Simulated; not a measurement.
Gas-phase electronic energies from the program, PBE0-D4/def2-TZVP geometries. CCSD(T)/CBS is the MP2 limit (def2-TZVPP, def2-QZVPP) plus CCSD(T) − MP2 in def2-TZVPP, frozen cores. This one scheme is used for every species. Functionals use def2-TZVPP. HSE06 is defined as in plane-wave codes. Each species was taken in one conformer, which may not be the lowest. Close contacts that the SMILES don't draw, and that count in the energies: Al···F 1.96 Å in `FC[S][AlH][F]`.

Consider the ligand exchange at the Al–S bond: `FC[S][AlH][F]` + silanol → `[F][AlH][O][SiH3]` + `FCS`.

**Question.** Is it downhill or uphill in electronic energy at CCSD(T)/CBS, and by how much? (Best estimate.)

**Answer.** Computed: Downhill: ΔE = -8.7 kcal/mol.

**Question.** What do these levels give: BLYP-D4, r2SCANh-D4, HSE06-D4, BHLYP-D4, CAM-B3LYP-D4, PBE0? (Estimate.)

**Answer.** The calculation gave: BLYP-D4 -11.3, r2SCANh-D4 -8.7, HSE06-D4 -8.5, BHLYP-D4 -11.8, CAM-B3LYP-D4 -11.6, PBE0 -8.9 kcal/mol.

Largest T1 diagnostic among the species: 0.013.

Leaving LDA and LC-ωPBE aside and taking each functional with its dispersion term where it has one, the values, not all of them listed here, spread over 3.8 kcal/mol, from BHLYP-D4 to revPBE-D4. LDA lies +1.2 kcal/mol from PBE without D4. In def2-TZVPP, CCSD(T) changes the Hartree–Fock value by +5.0 kcal/mol (the triples alone add +1.2 kcal/mol) and MP2 changes it by +5.2 kcal/mol. The D4 term adds +0.9 kcal/mol with B3LYP and +0.4 kcal/mol with PBE0; it sums over pairs of atoms, weighted by their polarisabilities, and B3LYP, whose exchange is more repulsive, gets the larger term.

B3LYP here is the variant with VWN-RPA as its local correlation; programs differ in this.

Wall-clock times of runs on species here (6 to 8 atoms): revPBE-D4/def2-TZVPP single point (4 runs), 0.8 to 3 s each; PBE0-D4/def2-TZVPP single point (4 runs), 1 to 4.7 s each; MP2/def2-QZVPP single point (3 runs), 4.3 to 26 s each; PBE0-D4/def2-TZVP vibrational analysis (4 runs), 22 s to 3 min each. They ran on 2 threads of AMD EPYC 7R13 or Arm Neoverse V1 (where recorded). Some hosts were shared, so the times are rough. The program was a development build.
